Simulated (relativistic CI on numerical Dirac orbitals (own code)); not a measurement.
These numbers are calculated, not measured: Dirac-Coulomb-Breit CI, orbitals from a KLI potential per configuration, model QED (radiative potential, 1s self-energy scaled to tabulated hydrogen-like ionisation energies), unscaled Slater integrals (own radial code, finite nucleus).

The strongest absorption lines from the ground level of an ion, among the configurations computed and to levels below about 1580 eV (vacuum wavelength in Å, gf): 8.6865 (0.56), 14.233 (4), 14.357 (0.96), 14.876 (1.1), 27.638 (3.9), 29.483 (1.1), 30.096 (1.9), 31.243 (0.6).

Task: Which ion is it?
A. Bk60+
B. Lr66+
C. Mt72+
D. Pa54+

Result: B. Lr66+ has 37 electrons and the ground level 4s²4p⁶4d ²D3/2; the strongest line goes to 4s²4p⁵4d² ²D°3/2. The pattern of lines fixes the number of electrons, and along that sequence the line energies rise steadily with the charge (about as its square where n changes within one kind of shell, about linearly where n is kept but much faster in heavy ions where fine structure, which grows about as Z⁴, sets the gap, and irregularly where shells cross), which fixes Z. Configurations outside the model, such as inner-shell arrays, can give stronger lines. At this charge energies of transitions that change n are usually good to better than 1 %, and those within a shell (Δn = 0) to a few per cent.

LS names give the leading component of a level, which can be under half, so a name can repeat, a term be missing and a line seem to break the LS rules.

Cost: the run behind this took 1.5 s (wall time) on one thread of Arm Neoverse V2. The host was shared with other jobs, which can slow a run.
